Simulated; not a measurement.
Cf, configuration [Rn] 5f10 7s2. Calculated with a radial shooting solver on a logarithmic mesh with Libxc functionals: scalar-relativistic Kohn-Sham, r2SCAN, spin-polarised, spherical densities, finite nucleus; open shells are filled with parallel spins first (spin-orbit coupling, left out, can overturn this in heavy ions); meta-GGA in the generalised Kohn-Sham scheme; Fermi nuclear charge, rms radius 5.84 fm (estimated from 0.836 A^(1/3) + 0.57 fm); hard spherical wall at 12 bohr.

Radial electron density D(r) = 4 pi r^2 rho(r):

r (bohr),D(r) (e/bohr),spin D(r)
0.0005997,16.27,0.00000940
0.0008259,24.49,0.0000139
0.001137,36.14,0.0000200
0.001566,52.00,0.0000276
0.002157,72.34,0.0000357
0.00297,96.16,0.0000410
0.00409,120.2,0.0000365
0.005633,138.7,0.00000815
0.007696,144.8,-0.0000642
0.0106,137.1,-0.000215
0.01459,126.4,-0.000480
0.0201,135.3,-0.000913
0.02768,171.1,-0.00165
0.03812,196.5,-0.00261
0.05249,174.1,0.000455
0.07229,156.6,0.0358
0.09955,187.9,0.198
0.1371,166.3,0.606
0.1888,121.1,1.07
0.26,142.0,0.846
0.358,97.53,0.0328
0.4931,50.66,0.706
0.679,45.83,3.25
0.9351,28.19,4.14
1.278,15.98,2.70
1.759,7.753,0.969
2.423,2.533,0.206
3.336,0.9537,0.0292
4.595,0.4681,-0.00943
6.328,0.1306,-0.00911
8.714,0.01305,-0.00167

D(r) has 4 maxima, at r = 0.00751, 0.0384, 0.109, 0.264 bohr, and minima at 0.0156, 0.0684, 0.190 bohr, inside which lie 1.82, 10.79, 30.27 electrons.

The run behind this needed 0.49 s of wall time on one thread (processor not recorded).
